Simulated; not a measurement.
Compare A (`C[B]([GeH3])[AlH][F]`) with its isomer B (`[CH3][AlH][B](F)[GeH3]`).

Gas-phase electronic energies from the program, PBE0-D4/def2-TZVP geometries. CBS: MP2 limit from def2 TZ/QZ plus the TZ coupled-cluster correction, frozen cores. Functionals use def2-TZVPP. For Ge outer-core shells are correlated without core-valence functions, which leaves a few kJ/mol of doubt a bond. Scalar relativity is left out up to krypton. One conformer a species, not always the lowest.

Which isomer does CCSD(T)/CBS put lower? Give the gap. (An estimate is asked.)

The program gave: A, by 18.7 kcal/mol.

Give E(B) − E(A) in kcal/mol with CCSD(T)/def2-TZVPP, PBE0-D4, MP2/def2-TZVPP, r2SCAN-D4, B2PLYP, HF/def2-TZVPP, ωB97M-V. (Best estimate.)

The program gave: CCSD(T)/def2-TZVPP 17.7, PBE0-D4 17.2, MP2/def2-TZVPP 19.4, r2SCAN-D4 17.9, B2PLYP 17.9, HF/def2-TZVPP 17.8, ωB97M-V 17.0. None reverses the order clearly.

Largest T1 diagnostic: 0.013.

From PBE to PBE0 (25 % exact exchange), in def2-TZVPP and without D4, E(B) − E(A) moves by +0.8 kcal/mol.

Wall times of runs on species here (12 atoms): PBE0-D4/def2-TZVPP single point (2 runs), 3.8 to 6 s each; CCSD(T)/def2-TZVPP single point (2 runs), 5.4 to 6.9 min each. They ran on 4 threads of AMD EPYC 7B13 or Arm Neoverse V1. The hosts were shared with other jobs. The program was a development build.
